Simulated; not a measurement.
Born–Oppenheimer molecular dynamics of F3H4NSi (9 atoms, charge 0, multiplicity 1). It starts at the highest image of a converged band. Of that band: Neighbouring images differ by up to 1.8 eV, so the band resolves the path poorly. A vibrational analysis at the climbing image gives one clearly imaginary mode, 1470i cm⁻¹: a first-order saddle point.

Computed with UKS B3LYP-D4/def2-SVP.

| Quantity | Value |
| --- | --- |
| ensemble | NVE (velocity Verlet) |
| time step | 0.5 fs |
| steps asked | 200 |
| starting velocities drawn for | 300 K |
| seed | 8793 |

First frame:

```xyz
9
Properties=species:S:1:pos:R:3
Si -0.648 -0.387 -0.109
H 0.694 -1.345 0.542
F -0.582 -1.368 -1.389
F -1.419 -0.745 1.264
F -1.742 0.670 -0.700
H 1.145 -0.365 0.428
N 0.771 0.796 0.045
H 0.661 1.536 0.745
H 1.118 1.208 -0.826
```

Question: How far do the bonds stretch over the last three quarters of this one trajectory? (Pairs bonded in most of those frames.)

Answer: 
| bond | mean (Å) | spread (Å) | shortest | longest |
| --- | --- | --- | --- | --- |
| Si1–F3 | 1.617 | 0.041 | 1.56 | 1.68 |
| Si1–F4 | 1.617 | 0.030 | 1.57 | 1.67 |
| Si1–F5 | 1.615 | 0.034 | 1.55 | 1.67 |
| Si1–N7 | 1.714 | 0.065 | 1.62 | 1.83 |
| H2–H6 | 0.764 | 0.029 | 0.72 | 0.80 |
| N7–H8 | 1.021 | 0.009 | 1.00 | 1.04 |
| N7–H9 | 1.024 | 0.008 | 1.01 | 1.04 |

Mean temperature of the second half: 1793 K. The conserved energy stayed within 0.11 meV per atom of its start (net change 0.041 meV per atom), so the integration is sound. The kinetic energy rose, since the run started high on the potential surface and went downhill. It ends in pieces (F3H2NSi + H2), so much of that is their flight and rotation, not heat. A run of 0.1 ps of so small a system gives no equilibrium averages. The orbitals were unrestricted but ended closed-shell.

The run took 7.2 min on 2 threads of Intel(R) Xeon(R) Platinum 8375C CPU @ 2.90GHz (Ice Lake), with other jobs on the host, peak memory 0.29 GiB.
